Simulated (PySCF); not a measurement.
Compound: phenyldichloroborane, C₆H₅BCl₂.
SMILES: `ClB(Cl)c1ccccc1`

Torsions of this conformer, `[Cl:1][B:2]([Cl:3])[c:4]1[cH:5][cH:6][cH:7][cH:8][cH:9]1`: Cl1–B2–C4–C5 180°.

The closed-shell ground state was solved at several levels (PySCF, density fitting, gas phase, non-relativistic). Isolated species at its PBE0-D3(BJ)/def2-TZVP geometry, gas phase.

```
           level  basis functions  HOMO (eV)  LUMO (eV)  gap (eV)  dipole (D)
   PBE0/pcSseg-2              408      -7.75      -2.14      5.61        2.56
  B97-2/pcSseg-2              408      -7.49      -2.13      5.36        2.57
wB97X-D/pcSseg-2              408      -9.50      -0.42      9.08        2.54
```

(1) What might KT3/pcSseg-2 (408 basis functions) give for the same quantities?

(2) Over all these levels, which gives the widest orbital gap and which the narrowest?

(3) In the pcSseg-2 basis, how does the gap go with the fixed share of exact exchange?

(4) How far do the dipole and the HOMO energy spread over the levels?

## Answers

(1) HOMO -6.73 eV, LUMO -2.87 eV, gap 3.86 eV, dipole 2.51 D.

(2) wB97X-D/pcSseg-2 (range-separated hybrid) has the widest, 9.08 eV, and KT3/pcSseg-2 (GGA) the narrowest, 3.86 eV. From the narrowest to the widest the HOMO moves by -2.77 eV and the LUMO by +2.45 eV.

(3) KT3 (0 %) 3.86 eV; B97-2 (21 %) 5.36 eV; PBE0 (25 %) 5.61 eV. Each rise in the share widens the gap here.

(4) The dipole runs from 2.51 to 2.57 D (mean 2.54 D) and the HOMO from -9.50 to -6.73 eV.

Wall time of the runs with 14 atoms in the input: B97-2/pcSseg-2 NMR shielding, 2.7 min; PBE0/pcSseg-2 NMR shielding, 2.8 min; KT3/pcSseg-2 NMR shielding, 3.3 min; wB97X-D/pcSseg-2 NMR shielding, 3.5 min. They ran on 2 threads of Intel Xeon at 2.5 GHz. Each time covers all that its run computed. The hosts were shared with other jobs.
